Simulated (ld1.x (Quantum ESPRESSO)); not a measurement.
**Logarithmic derivatives: einsteinium, ultrasoft**

* Element: Es (Z = 99)
* Generator: ld1.x (Quantum ESPRESSO) 7.5
* Type: ultrasoft
* Functional: BP86
* Relativity: scalar-relativistic
* Frozen core: [Xe] 4f14 5d10
* Valence charge: 21
* Reference configuration: 5f11 6s2 6p6 6d0 7s2 7p0
* Partial waves: 6s (bound): rcut 1.65, rcutus 1.75 bohr; 7s (bound): rcut 1.65, rcutus 1.75 bohr; 6p (bound): rcut 2.50, rcutus 2.65 bohr; 7p (bound, empty): rcut 2.50, rcutus 2.65 bohr; 6d (bound, empty): rcut 3.45, rcutus 3.80 bohr; 6d channel at 0.35 Ry: rcut 3.45, rcutus 3.80 bohr; 5f (bound): rcut 1.20, rcutus 1.50 bohr; 5f channel at 4.9 Ry: rcut 1.20, rcutus 1.50 bohr
* Local potential: all-electron potential smoothed inside 3.10 bohr (lloc = -2)
* Core correction: Bessel-smoothed model core inside 1.30 bohr
* Augmentation charge: PSQ, radius 1.20 bohr

The phase is arctan(r·u′/u) with u = r·R(r), unwrapped; energies in Ry, scanned from -6 to 5 Ry. A pole is an energy at which the radial function vanishes at the test radius. The pseudo phase is shifted by a multiple of π to meet the all-electron one at the reference energy, and phase errors are pseudo minus all-electron; the curves can meet again beyond the range given. Levels narrower than the energy grid can be missing from the lists of poles.

| channel | radius (bohr) | reference energy (Ry) | poles, all-electron | poles, pseudo | unbroken range about the reference energy with phases within 0.05 rad | phase error 1 Ry above the reference energy (rad) |
| --- | --- | --- | --- | --- | --- | --- |
| s | 4.10 | -0.31 | 0.29, 3.79 | 0.29, 3.77 | the whole range | +0.000 |
| p | 4.10 | -0.07 | -1.80, 1.24 | -1.80, 1.24 | below 2.8 | -0.000 |
| d | 4.10 | -0.06 | 0.25, 2.81 | 0.25, 2.87 | below 4.1 | +0.001 |
| f | 4.10 | -0.34 | -0.33, 1.96 | -0.33, 2.02 | below 0.7 | +0.036 |

Phases in the s channel:

```
E (Ry)  all-electron  pseudo
 -6.00         1.467   1.467
 -5.74         1.465   1.465
 -5.48         1.462   1.462
 -5.22         1.459   1.459
 -4.96         1.456   1.456
 -4.70         1.452   1.452
 -4.44         1.448   1.448
 -4.18         1.445   1.445
 -3.92         1.440   1.440
 -3.66         1.435   1.435
 -3.40         1.428   1.428
 -3.14         1.421   1.421
 -2.88         1.413   1.413
 -2.62         1.404   1.404
 -2.36         1.392   1.392
 -2.10         1.378   1.378
 -1.84         1.359   1.359
 -1.58         1.334   1.334
 -1.32         1.297   1.297
 -1.06         1.235   1.235
 -0.80         1.105   1.105
 -0.54         0.666   0.666
 -0.28        -0.863  -0.863
 -0.02        -1.397  -1.397
  0.24        -1.552  -1.552
  0.50        -1.637  -1.637
  0.76        -1.706  -1.705
  1.02        -1.783  -1.783
  1.28        -1.903  -1.902
  1.54        -2.171  -2.171
  1.80        -3.077  -3.081
  2.06        -4.106  -4.109
  2.32        -4.411  -4.412
  2.58        -4.532  -4.533
  2.84        -4.598  -4.599
  3.10        -4.641  -4.642
  3.36        -4.672  -4.674
  3.62        -4.698  -4.699
  3.88        -4.720  -4.722
  4.14        -4.741  -4.744
  4.40        -4.762  -4.766
  4.66        -4.785  -4.791
  4.92        -4.812  -4.822
```

Run time: the calculation behind this took 4.6 s of wall time on one thread (processor not recorded).
